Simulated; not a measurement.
Relaxation path of CH8OSi2 (intended: SMILES OC[SiH2][SiH3]) (H5 moved onto Si4). Method: PBE0/def2-TZVP, restricted.

SMILES: OC[SiH2][SiH3]
```xyz
12

O     -2.8569     0.3523     0.2280
C     -1.4984     0.5625     0.4934
Si    -0.4514    -0.5465    -0.5911
Si     1.7058    -0.2130    -0.1218
H      0.5867     0.5018     0.5088
H     -1.2223     1.6266     0.3218
H     -1.2949     0.3128     1.5550
H     -0.7002    -0.2269    -2.0045
H     -0.7973    -1.9523    -0.3346
H      1.9502    -0.5295     1.2931
H      2.5320    -1.0824    -0.9723
H      2.0466     1.1946    -0.3759
```
Charge 0, spin multiplicity 1.

Energy above the end point at the optimiser's evaluations (trial steps that it rejected included):

| evaluation | kcal/mol |
|---|---|
| 1 | 122.17 |
| 10 | 6.10 |
| 19 | 0.03 |
| 27 | 0.02 |
| 36 | 0.02 |
| 45 | 0.01 |
| 54 | 0.01 |
| 63 | 0.01 |
| 72 | 0.00 |
| 80 | 0.00 |
| 89 | 0.00 |
| 98 | 0.00 |

Distances along the way (Å):

| evaluation | C2–H5 | O1–H5 | C2–Si3 | Si3–H5 |
|---|---|---|---|---|
| 1 | 2.09 | 3.46 | 1.87 | 1.84 |
| 20 | 3.05 | 3.77 | 4.16 | 1.49 |
| 39 | 3.11 | 3.83 | 4.19 | 1.49 |
| 59 | 3.14 | 3.79 | 4.11 | 1.49 |
| 78 | 3.15 | 3.71 | 4.02 | 1.49 |
| 98 | 3.18 | 3.70 | 4.03 | 1.49 |

Outcome: it ends as a complex of H6Si2 + CH2O (closest contact C2···H5 3.2 Å), SMILES C=O.[SiH3][SiH3]; very flat minimum (lowest mode 7 cm⁻¹; its symmetry is not resolved) (C1). Distances between the pieces and their soft modes are only loosely converged. Another start of this set ends 20.5 kcal/mol lower at this level (the intended structure, SMILES OC[SiH2][SiH3]; C1).
